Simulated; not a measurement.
The numbers below are computed, except where a source is named.
No, configuration [Rn] 5f14 7s2. Level of theory: scalar-relativistic Kohn-Sham, LB94 model potential, spin-unpolarised, spherical densities, finite nucleus; Fermi nuclear charge, rms radius 5.9 fm (estimated from 0.836 A^(1/3) + 0.57 fm) (a radial shooting solver on a logarithmic mesh with Libxc functionals).

Unscreened Slater integrals over Kohn-Sham orbitals (eV). Empty in this configuration: 6d.

F0(7s,7s): 7.1162
F0(7s,5f): 9.1322
G3(7s,5f): 0.46138
F0(7s,6p): 8.8210
G1(7s,6p): 0.95433
F0(7s,6s): 9.0412
G0(7s,6s): 0.32227
F0(7s,6d): 7.4322
G2(7s,6d): 3.2104
F0(5f,5f): 23.865
F2(5f,5f): 11.692
F4(5f,5f): 7.6030
F6(5f,5f): 5.5744
F0(5f,6p): 18.137
F2(5f,6p): 7.6656
G2(5f,6p): 4.8379
G4(5f,6p): 3.5633
F0(5f,6s): 21.614
G3(5f,6s): 6.5287
F0(5f,6d): 10.587
F2(5f,6d): 2.6732
F4(5f,6d): 1.2943
G1(5f,6d): 1.3743
G3(5f,6d): 1.0023
G5(5f,6d): 0.74602
F0(6p,6p): 15.815
F2(6p,6p): 8.5899
F0(6p,6s): 17.577
G1(6p,6s): 10.437
F0(6p,6d): 10.134
F2(6p,6d): 4.1063
G1(6p,6d): 4.1490
G3(6p,6d): 2.5532
F0(6s,6s): 20.401
F0(6s,6d): 10.504
G2(6s,6d): 1.6771
F0(6d,6d): 7.9735
F2(6d,6d): 3.8990
F4(6d,6d): 2.4894

The run behind this took 4.9 s of wall time on one thread (processor not recorded).
